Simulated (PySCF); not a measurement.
Intended: CdI, charge +1, singlet, at a GFN2-xTB geometry (such geometries of metal compounds can be far from the true shape) (core potentials on Cd, I), PySCF with M06/def2-SV(P).

Input for PySCF:
```python
from pyscf import gto, scf, dft

mol = gto.Mole()
mol.atom = '''
    Cd   -0.000000   -0.000000   -1.341360
    I     0.000000    0.000000    1.214817
'''
mol.basis = 'def2-sv(p)'
mol.ecp = {'Cd': 'def2-sv(p)', 'I': 'def2-sv(p)'}
mol.charge = 1
mol.spin = 0
mol.verbose = 4
mol.build()

mf = dft.RKS(mol)
mf.xc = 'm06'
mf.max_cycle = 4
mf.kernel()
```

It wrote (shortened):

```
basis = def2-sv(p)
ecp = {'Cd': 'def2-sv(p)', 'I': 'def2-sv(p)'}

******** <class 'pyscf.dft.rks.RKS'> ********
method = RKS
initial guess = minao
damping factor = 0
level_shift factor = 0
DIIS = <class 'pyscf.scf.diis.CDIIS'>
diis_start_cycle = 1
diis_space = 8
diis_damp = 0
SCF conv_tol = 1e-09
SCF conv_tol_grad = None
SCF max_cycles = 4
direct_scf = True
direct_scf_tol = 1e-13
XC library pyscf.dft.libxc version 7.1.2
    S. Lehtola, C. Steigemann, M. J. T. Oliveira, and M. A. L. Marques,  SoftwareX 7, 1–5 (2018)
XC functionals = m06
    Y. Zhao and D. G. Truhlar,  Theor. Chem. Acc. 120, 215 (2008)
    Y. Zhao and D. G. Truhlar,  Theor. Chem. Acc. 120, 215 (2008)
radial grids:
    Treutler-Ahlrichs [JCP 102, 346 (1995); DOI:10.1063/1.469408] (M4) radial grids

becke partition: Becke, JCP 88, 2547 (1988); DOI:10.1063/1.454033
pruning grids: <function nwchem_prune>
grids dens level: 3
symmetrized grids: False
atomic radii adjust function: <function treutler_atomic_radii_adjust>
small_rho_cutoff = 0
Set gradient conv threshold to 3.16228e-05
Initial guess from minao.
tot grids = 44352
init E= -419.852361475377
  HOMO = -1.50710042607489  LUMO = -1.20463365020578  gap/eV = 8.23054
cycle= 1 E= -463.602348458937  delta_E= -43.7  |g|= 2.84  |ddm|= 8.86
  HOMO = -0.267423987727085  LUMO = -0.223923046645455  gap/eV = 1.18372
cycle= 2 E= -460.381124839672  delta_E= 3.22  |g|= 2.93  |ddm|= 7.85
  HOMO = -0.638904025811029  LUMO = -0.343221392815566  gap/eV = 8.04593
cycle= 3 E= -464.681366109859  delta_E= -4.3  |g|= 1.09  |ddm|= 5.25
  HOMO = -0.49007332488111  LUMO = -0.394056127764577  gap/eV = 2.61276
cycle= 4 E= -465.21823667875  delta_E= -0.537  |g|= 0.388  |ddm|= 2.47
SCF not converged.
SCF energy = -465.21823667875
```

Question: Diagnose this run.

Answer: max_cycle is too small for the SCF. The run doesn't converge: `SCF not converged.`. Mend: leave the default of 50.
```diff
 mf.xc = 'm06'
-mf.max_cycle = 4
 mf.kernel()
```
The mended run converges to -465.25999 Eh.
